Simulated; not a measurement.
Q: Species: neutral mendelevium. Configuration: [Rn] 5f13 7s2 (the NIST ground configuration). Method: scalar-relativistic Kohn-Sham, PBE, spin-polarised, spherical densities, finite nucleus; open shells are filled with parallel spins first (spin-orbit coupling, left out, can overturn this in heavy ions); Fermi nuclear charge, rms radius 5.89 fm (estimated from 0.836 A^(1/3) + 0.57 fm); hard spherical wall at 12 bohr; computed with a radial shooting solver on a logarithmic mesh with Libxc functionals. Some entries of the table are withheld. Estimate them.

orbital,occ.,eigenvalue (eV),r(max) (bohr)
1s down,1,-146209.6,0.006776
1s up,1,-146209.6,0.006776
2s up,1,-28369.39,0.04154
2s down,1,-28369.39,0.04154
2p up,3,-22696.98,0.03660
2p down,3,-22696.97,0.03660
3s up,1,-7368.103,0.1184
3s down,1,-7367.956,0.1184
3p up,3,-5826.110,0.1237
3p down,3,-5825.951,0.1237
3d up,5,-4676.203,0.1016
3d down,5,-4676.078,0.1016
4s up,1,-1972.928,0.2626
4s down,1,-1972.834,0.2627
4p up,3,-1471.211,0.2854
4p down,3,-1471.135,0.2855
4d up,5,-1032.982,0.2879
4d down,5,-1032.896,0.2879
4f up,7,-592.6701,0.2458
4f down,7,-592.5306,0.2458
5s up,1,-453.7964,0.5333
5s down,1,-453.3676,0.5332
5p up,3,-292.5030,0.5983
5p down,3,-291.9602,0.5981
5d up,5,-141.8476,0.6661
5d down,5,-141.2286,0.6658
6s up,1,-61.9317,1.118
6s down,1,-61.4141,1.118
6p up,3,-25.4418,1.373
6p down,3,-25.0946,1.375
5f up,7,-5.6882,0.8039
5f down,6,-5.1134,0.8039
7s up,1,-4.0786,3.152
7s down,1,-4.0397,3.167
7p up,0,(1),4.906
7p down,0,(2),4.926
6d up,0,(3),(4)
6d down,0,(5),(6)
6f down,0,3.1341,7.912
6f up,0,3.1389,7.908

A: 
(1) 7p up eigenvalue (eV): -0.6813
(2) 7p down eigenvalue (eV): -0.6723
(3) 6d up eigenvalue (eV): -0.3478
(4) 6d up r(max) (bohr): 2.433
(5) 6d down eigenvalue (eV): -0.2923
(6) 6d down r(max) (bohr): 2.483

The run behind this took 0.36 s on one thread (processor not recorded).
